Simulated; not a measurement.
Molecule: TeF₃, net charge 1, singlet state. SMILES: F[Te+](F)F
Geometry: optimised at B3LYP-D3(BJ)/def2-TZVP.

Quantity: vertical ionisation energy (to the doublet state of charge +2; each state is the SCF solution reached for its spin; the molecule has degenerate orbitals, so one determinant may break the symmetry; the UHF <S^2> is 0.87 for the doublet (pure: 0.75)), in eV. Cores are frozen in the correlated levels unless marked. UHF or UKS for open shells. No spin-orbit coupling. Frozen are the shells of the preceding noble gas and the d and f shells that filled before the atom's block. Past Kr the def2 sets carry scalar-relativistic core potentials. 

```csv
level,program,vertical ionisation energy (eV)
SVWN5/def2-TZVPD,unnamed code,20.59
PBE/def2-TZVPD,unnamed code,20.25
r2SCAN/def2-TZVPD,unnamed code,___
B3LYP/def2-TZVPD,unnamed code,___
PBE0/def2-TZVPD,unnamed code,___
BHLYP/def2-TZVPD,unnamed code,___
CAM-B3LYP/def2-TZVPD,unnamed code,20.97
wB97M-V/def2-TZVPD,unnamed code,20.84
wB97X-V/def2-TZVPD,unnamed code,20.87
B2PLYP/def2-TZVPD,unnamed code,20.78
SCS-MP2/def2-SVPD,unnamed code,21.17
CCSD/def2-SVPD,unnamed code,20.92
```

Question: Some entries are withheld; supply them.

Answer: 
- r2SCAN/def2-TZVPD, vertical ionisation energy (eV): 20.50
- B3LYP/def2-TZVPD, vertical ionisation energy (eV): 20.75
- PBE0/def2-TZVPD, vertical ionisation energy (eV): 20.72
- BHLYP/def2-TZVPD, vertical ionisation energy (eV): 21.06
